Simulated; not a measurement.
Z-matrix (Å, degrees):
```
C
O 1 1.408
H 1 1.097 2 112.8
H 1 1.097 2 112.7 3 122.2
H 1 1.095 2 108.0 3 -118.9
In 2 1.972 1 121.9 3 -60.6
O 6 1.972 2 120.0 1 -179.9
O 6 1.972 2 120.0 1 0.2
C 7 1.408 6 121.9 2 0.1
C 8 1.408 6 121.8 2 180.0
H 9 1.097 7 112.8 6 -60.9
H 9 1.097 7 112.7 6 61.3
H 9 1.095 7 108.0 6 -179.8
H 10 1.097 8 112.7 6 61.3
H 10 1.095 8 108.0 6 -179.8
H 10 1.097 8 112.8 6 -60.9
```

The species carries charge 0 and has multiplicity 1. In: def2 effective core potential.

(1) List the ωB97M-V/def2-TZVPP orbital energies in eV. (Estimate.)

Results:

(1) The program gave: Occupied: -525.70, -525.70, -525.70, -282.41, -282.41, -282.41, -131.48, -88.00, -87.67, -87.67, -30.31, -30.18, -30.18, -24.46, -24.36, -24.36, -24.29, -24.29, -21.16, -20.92, -20.92, -16.11, -15.07, -15.07, -14.87, -14.70, -14.70, -14.30, -14.10, -14.10, -11.33, -10.54, -10.22, -10.22, -10.06, -10.06. Lowest empty: 0.09, 0.58, 1.78, 1.78, 3.24, 3.37, 4.19, 4.19.

Wall times of runs on this molecule (16 atoms): B97M-V/def2-TZVPP single point, 3.3 s; wB97M-V/def2-TZVPP single point, 4.4 s. They ran on one NVIDIA H100 GPU, with 2 threads of AMD EPYC 7R13. The hosts and some GPUs were shared, so the times are rough. The program was a development build.
